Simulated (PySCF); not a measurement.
Isomers of C6H15N.

All values: PBE0/def2-SVPD (PySCF) at GFN2-xTB geometries, gas phase, one conformer each. Core orbitals are frozen in the response; Δα² is half the sum of the squared differences of the principal polarisabilities.

**Question.** Rank by HOMO–LUMO gap, lowest first.
A. `[CH3:1][NH:2][CH2:3][CH2:4][CH:5]([CH3:6])[CH3:7]` with C1–N2–C3–C4 -67°, N2–C3–C4–C5 -171°, C3–C4–C5–C6 -67° (N-methylisoamylamine)
B. `[CH3:1][CH:2]([CH3:3])[CH2:4][CH2:5][CH2:6][NH2:7]` with C1–C2–C4–C5 -171°, C2–C4–C5–C6 176°, C4–C5–C6–N7 61°, C5–C6–N7–H -179° and 62° (isohexylamine)
C. `[CH3:1][CH2:2][N:3]([CH3:4])[CH:5]([CH3:6])[CH3:7]` with C1–C2–N3–C4 80°, C2–N3–C5–C6 72° (methylethylisopropylamine)

**Answer.** C (6.63 eV), A (6.93 eV), B (7.55 eV).

**Question.** Rank by HOMO energy, highest first.
A. `[CH3:1][NH:2][CH2:3][C:4]([CH3:5])([CH3:6])[CH3:7]` with C1–N2–C3–C4 176°
B. `[CH3:1][CH:2]([CH3:3])[CH2:4][CH2:5][CH2:6][NH2:7]` with C1–C2–C4–C5 -171°, C2–C4–C5–C6 176°, C4–C5–C6–N7 61°, C5–C6–N7–H -179° and 62°
C. `[CH3:1][CH2:2][N:3]([CH3:4])[CH:5]([CH3:6])[CH3:7]` with C1–C2–N3–C4 80°, C2–N3–C5–C6 72°
D. `[CH3:1][NH:2][CH2:3][CH2:4][CH:5]([CH3:6])[CH3:7]` with C1–N2–C3–C4 -67°, N2–C3–C4–C5 -171°, C3–C4–C5–C6 -67°

**Answer.** C (-5.88 eV), D (-6.18 eV), A (-6.39 eV), B (-6.78 eV).

**Question.** Rank by dipole moment, highest first.
A. `[CH3:1][CH:2]([CH3:3])[CH2:4][CH2:5][CH2:6][NH2:7]` with C1–C2–C4–C5 -171°, C2–C4–C5–C6 176°, C4–C5–C6–N7 61°, C5–C6–N7–H -179° and 62°
B. `[CH3:1][CH2:2][N:3]([CH3:4])[CH:5]([CH3:6])[CH3:7]` with C1–C2–N3–C4 80°, C2–N3–C5–C6 72°
C. `[CH3:1][NH:2][CH2:3][CH2:4][CH:5]([CH3:6])[CH3:7]` with C1–N2–C3–C4 -67°, N2–C3–C4–C5 -171°, C3–C4–C5–C6 -67° (N-methylisoamylamine)

**Answer.** A (1.30 D), C (1.00 D), B (0.57 D).

All values together:

| SMILES | μ (D) | HOMO (eV) | LUMO (eV) | α (Å³) | Δα (Å³) |
| --- | --- | --- | --- | --- | --- |
| CNCCC(C)C | 1.00 | -6.18 | 0.75 | 12.39 | 2.79 |
| CNCC(C)(C)C | 0.90 | -6.39 | 0.64 | 12.47 | 2.11 |
| CC(C)CCCN | 1.30 | -6.78 | 0.78 | 12.42 | 2.60 |
| CCN(C)C(C)C | 0.57 | -5.88 | 0.74 | 12.43 | 1.80 |

Conformers: `[CH3:1][NH:2][CH2:3][CH2:4][CH:5]([CH3:6])[CH3:7]` with C1–N2–C3–C4 -67°, N2–C3–C4–C5 -171°, C3–C4–C5–C6 -67°; `[CH3:1][NH:2][CH2:3][C:4]([CH3:5])([CH3:6])[CH3:7]` with C1–N2–C3–C4 176°; `[CH3:1][CH:2]([CH3:3])[CH2:4][CH2:5][CH2:6][NH2:7]` with C1–C2–C4–C5 -171°, C2–C4–C5–C6 176°, C4–C5–C6–N7 61°, C5–C6–N7–H -179° and 62°; `[CH3:1][CH2:2][N:3]([CH3:4])[CH:5]([CH3:6])[CH3:7]` with C1–C2–N3–C4 80°, C2–N3–C5–C6 72°.

Cost: 4 timed runs behind this (TDDFT PBE0/def2-SVPD; inputs of 22 atoms) needed 49 to 94 s of wall time each, on one thread of various Arm Neoverse processors. The hosts were shared with other jobs.
